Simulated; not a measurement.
Question: Species: Fm. Configuration: [Rn] 5f12 7s2. Calculated with a radial shooting solver on a logarithmic mesh with Libxc functionals: non-relativistic Kohn-Sham, BLYP, spin-unpolarised, spherical densities, point nucleus; relativity is left out, which matters for an element this heavy. Some entries of the table are withheld. Estimate them.

orbital  occ.  eigenvalue (hartree)  <1/r> (bohr^-1)  r(max) (bohr)
1s          2             -4390.009            99.44        0.01004
2s          2             -774.1874            23.67        0.05418
2p          6             -751.2045            23.72        0.04189
3s          2             -200.2311            9.389         0.1457
3p          6             -188.7691              (1)         0.1362
3d         10             -167.3393            9.322         0.1058
4s          2             -52.47207            4.325         0.3143
4p          6             -47.01931            4.254            (2)
4d         10                   (3)            4.116            (4)
4f         14                   (5)            3.910         0.2474
5s          2             -11.33463            2.060         0.6319
5p          6              -9.10969            1.971            (6)
5d         10              -5.15689            1.773         0.6826
6s          2              -1.43031           0.8443          1.366
6p          6              -0.83628           0.7366          1.502
5f         12              -0.50276            1.294         0.7930
7s          2              -0.11736           0.2691          3.877

Answer: 
(1) 3p <1/r> (bohr^-1): 9.360
(2) 4p r(max) (bohr): 0.3102
(3) 4d eigenvalue (hartree): -36.80509
(4) 4d r(max) (bohr): 0.2965
(5) 4f eigenvalue (hartree): -22.51980
(6) 5p r(max) (bohr): 0.6468

Time and hardware: the run behind this needed 0.14 s of wall time on one thread (processor not recorded).
